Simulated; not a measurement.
Reactions of `[BH2][GaH][F]`.

Calculated with an electronic-structure code (gas phase, PBE0-D4/def2-TZVP geometries, no zero-point term in ΔE). CCSD(T)/CBS is the MP2 limit (def2-TZVPP, def2-QZVPP) plus CCSD(T) − MP2 in def2-TZVPP, frozen cores. This one scheme is used for every species. Double bonds are as drawn, so ΔE can hold a change between cis and trans. Functionals use def2-TZVPP. def2 core potentials past Kr. For Br, Ga, Ge, I outer-core shells are correlated without core-valence functions, which leaves a few kJ/mol of doubt a bond. Scalar relativity is left out up to krypton. Each species was taken in one conformer, which may not be the lowest.

```json
{"reaction": "`[BH2][GaH][F]` + `[AlH2][I]` → `[F][GaH][I]` + `[BH2][AlH2]`", "ωB97M-V (eV)": "0.48", "CCSD(T)/CBS(def2) (eV)": "0.49"}
{"reaction": "`[BH2][GaH][F]` + HI → `[F][GaH][I]` + BH₃", "ωB97M-V (eV)": "-1.44", "CCSD(T)/CBS(def2) (eV)": "-1.45"}
{"reaction": "`[BH2][GaH][F]` + `B[SiH2]O` → `BO[SiH2]B` + `[F][GaH2]`", "ωB97M-V (eV)": "-1.65", "CCSD(T)/CBS(def2) (eV)": "-1.58"}
{"reaction": "`[BH2][GaH][F]` + `CCOCCF` → `[BH2][GaH][O]CC` + `FCCF`", "ωB97M-V (eV)": "0.48", "CCSD(T)/CBS(def2) (eV)": "0.45"}
{"reaction": "`[BH2][GaH][F]` + `N#CCC1CO1` → `BCC1CO1` + `N#[C][GaH][F]`", "ωB97M-V (eV)": "-0.70", "CCSD(T)/CBS(def2) (eV)": "-0.69"}
{"reaction": "`[BH2][GaH][F]` + `BCB(O)F` → `[BH2][Ga]([BH2])[F]` + `CB(O)F`", "ωB97M-V (eV)": "0.29", "CCSD(T)/CBS(def2) (eV)": "0.22"}
{"reaction": "`[BH2][GaH][F]` + `[SiH3]O/C=C\\Br` → `B/C=C/O[SiH3]` + `[F][GaH][Br]`", "ωB97M-V (eV)": "-2.62", "CCSD(T)/CBS(def2) (eV)": "-2.56"}
{"reaction": "`[BH2][GaH][F]` + `[OH][GeH2][F]` → `B[O][GeH2][F]` + `[F][GaH2]`", "ωB97M-V (eV)": "-1.62", "CCSD(T)/CBS(def2) (eV)": "-1.54"}
{"reaction": "`[BH2][GaH][F]` + HCl → `BCl` + `[F][GaH2]`", "ωB97M-V (eV)": "-1.17", "CCSD(T)/CBS(def2) (eV)": "-1.10"}
{"reaction": "`[BH2][GaH][F]` + `C=N[SiH2]C` → `B[SiH2]N=C` + `[CH3][GaH][F]`", "ωB97M-V (eV)": "0.20", "CCSD(T)/CBS(def2) (eV)": "0.16"}
```

Largest T1 diagnostic: 0.015, for `N#[C][GaH][F]`.

Wall-clock times of runs on species here (2 to 15 atoms): PBE0-D4/def2-TZVPP single point (28 runs), 0.2 to 5.5 s each on 2 to 8 threads, plus one NVIDIA H100 GPU for one of the runs; B97M-V/def2-TZVPP single point (24 runs), 0.7 to 13 s each on 2 to 8 threads; PBE0-D4/def2-TZVP relaxation (28 runs), 0.65 to 61 s each on 2 to 8 threads, plus one NVIDIA H100 GPU for one of the runs; PBE0-D4/def2-TZVP vibrational analysis (24 runs), 1.5 s to 3 min each on 2 to 8 threads. They ran on various AMD EPYC, Arm Neoverse and Intel Xeon processors (where recorded). Some hosts and some GPUs were shared with other jobs. The program was a development build.
